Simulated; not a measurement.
Question: These are the eigenvalues of the occupied orbitals of an atom or ion with whole-number occupations (eV). Method: Dirac Kohn-Sham, PBE, spin-unpolarised, spherical densities, point nucleus; computed with a radial shooting solver on a logarithmic mesh with Libxc functionals.

1s1/2: -183488.4
2s1/2: -36951.24
2p1/2: -35762.42
2p3/2: -25929.11
3s1/2: -9834.597
3p1/2: -9309.157
3p3/2: -6940.322
3d3/2: -6198.718
3d5/2: -5787.121
4s1/2: -2772.165
4p1/2: -2526.810
4p3/2: -1857.116
4d3/2: -1498.635
4d5/2: -1389.060
4f5/2: -918.0247
4f7/2: -886.0487
5s1/2: -699.8127
5p1/2: -593.6361
5p3/2: -405.1844
5d3/2: -257.1259
5d5/2: -230.3405
6s1/2: -118.3487
6p1/2: -81.9734
5f5/2: -57.7892
5f7/2: -52.4395
6p3/2: -45.2667
7s1/2: -8.1653
6d3/2: -7.2726
6d5/2: -4.8697

Which element is it, and in what charge state? The configuration may be excited. Open shells, if any, are shared by 2j + 1.

Answer: Z = 110, darmstadtium, charge 0: Ds in [Rn] 5f14 6d9 7s1. The list shows which subshells hold electrons but not how many an open one holds; the 1s level, -6743.1 hartree, gives Z - s = 116.1 by -(Z - s)^2/2, which with screening and relativity narrows Z to a few neighbours, and the depths of the outer levels then fix element, charge and occupations together.

Time and hardware: the run behind this took 0.21 s on one thread (processor not recorded).
